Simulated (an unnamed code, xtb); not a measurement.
One start relaxed at several levels (xtb for GFN2-xTB, else the unnamed code in def2-TZVP; the unnamed code runs restricted): C4H8Si, drawn as C[SiH]=C1CC1.

```xyz
13

C     -0.5251     1.9517    -1.3308
C     -0.0739    -0.7142     1.6854
C      0.5387    -1.8296     1.0382
C      0.2115    -0.6022     0.1880
Si     0.1845     0.2272    -1.2614
H     -1.5879     1.9266    -1.0139
H      0.0483     2.6143    -0.6504
H     -0.4569     2.3380    -2.3685
H     -1.1595    -0.8048     1.8992
H      0.5962    -0.0668     2.2889
H     -0.1251    -2.6890     0.8071
H      1.6307    -1.9509     1.1969
H      0.7186    -0.4004    -2.4788
```
Charge 0, spin multiplicity 1.

The start has about Cs symmetry, which a relaxation tends to keep; saddle points are then followed down their imaginary modes, and whether a run stops on one can hang on numerical noise. Bonds are judged by distance (1.2 times the sum of covalent radii, 1.32 for bridging hydrogen, 1.5 where pieces are held stiffly; atoms across a flat four-ring of two O, N, S or halogen bridges, and doubly bridged s-block atoms, are not joined).

| level | first stationary point | lowering from it (kcal/mol) | final structure | point group | C–C bonds (Å) | C–Si bonds (Å) | C–H bonds (Å) | lowest mode (cm⁻¹) | rough cost (core-s, shared machine) |
|---|---|---|---|---|---|---|---|---|---|
| GFN2-xTB | saddle of order 2, 97i, 59i cm⁻¹ | 0.5 | same bonds | C1 | 1.480 to 1.503 | 1.740 to 1.890 | 1.083 to 1.088 | 84 | - |
| PBE | first-order saddle, 109i cm⁻¹ | 0.7 | same bonds | Cs | 1.483 to 1.515 | 1.700 to 1.874 | 1.094 to 1.100 | 106 | 600 |
| PBE0 | first-order saddle, 117i cm⁻¹ | 0.8 | same bonds | Cs | … | … | … | … | 1000 |

Task: Estimate the withheld PBE0 entries.

Result: 
- PBE0, C–C bonds (Å): 1.474 to 1.503
- PBE0, C–Si bonds (Å): 1.685 to 1.861
- PBE0, C–H bonds (Å): 1.086 to 1.093
- PBE0, lowest mode (cm⁻¹): 114

GFN2-xTB: Another start of this set ends 28.3 kcal/mol lower at this level (CC1=C[SiH2]C1; Cs).
PBE: Another start of this set ends 28.0 kcal/mol lower at this level (CC1=C[SiH2]C1; Cs).
PBE0: Another start of this set ends 30.7 kcal/mol lower at this level (CC1=C[SiH2]C1; Cs).
